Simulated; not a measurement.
Results of a calculation; reference values are marked as such.
Bk75+, configuration [Ar] 3d4.

Code: a radial shooting solver on a logarithmic mesh with Libxc functionals. Model: non-relativistic Kohn-Sham, LDA (Slater exchange, Perdew-Wang correlation), spin-unpolarised, spherical densities, point nucleus; relativity is left out, which matters for an element this heavy.

Energy parts (hartree):
part                       energy
total                 -22758.2761
kinetic                22755.8816
electron-nucleus      -47744.0652
Hartree                 2465.7048
exchange-correlation    -235.7973

Orbitals (lengths in bohr, moments of r in powers of bohr; r(90%) holds 90 % of the orbital's charge):
\begin{tabular}{lrrr}
orbital & occ. & eigenvalue (hartree) & r(90%) \\ \hline
1s & 2 & -4337.454 & 0.0277 \\
2s & 2 & -934.5575 & 0.0988 \\
2p & 6 & -914.4414 & 0.0876 \\
3s & 2 & -373.6807 & 0.222 \\
3p & 6 & -365.0545 & 0.213 \\
3d & 4 & -350.5033 & 0.188 \\
\end{tabular}

The highest occupied level is 3d at -9537.7 eV. Virial ratio -V/T = 2.00011. For comparison, the ionisation energy in NIST's Atomic Spectra Database is 9880 eV (theoretical). In exact Kohn-Sham theory the highest level is minus the ionisation energy, but local and semilocal functionals leave it too shallow, through self-interaction and a potential that decays too fast; potentials with the right tail come closer.

Beside tabulated values, note that spin-unpolarised runs miss the spin-polarisation part of the exchange energy of open shells.

Time and hardware: the calculation behind this needed 0.06 s on one thread (processor not recorded).
